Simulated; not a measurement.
Input:
A basis named .json is the Basis Set Exchange file of that set.

Input:
```yaml
crystal:
  periodic: [false, false, false]
  atoms:
    - {symbol: Ag, position_ang: [-0.00000000, -0.00000000, -0.66703697]}
    - {symbol: Cl, position_ang: [0.00000000, 0.00000000, 1.84416103]}
basis:
  gaussian:
    orbitals: def2-QZVPPD.json
    fitting: {mean_field: def2-universal-jkfit, correlation: def2-QZVPPD-RIFIT.json}
total_charge: -1
magnetization: {spin_polarized: true, initial_magnetization: 1}
correlation: {method: mp2, electrons: outside_noble_gas}
```

Question: What final total energy does it print?

Answer: -606.37882 Eh (RI-MP2/def2-QZVPPD). The basis has 167 functions.

The spin state was set by rule; other spins were not relaxed.
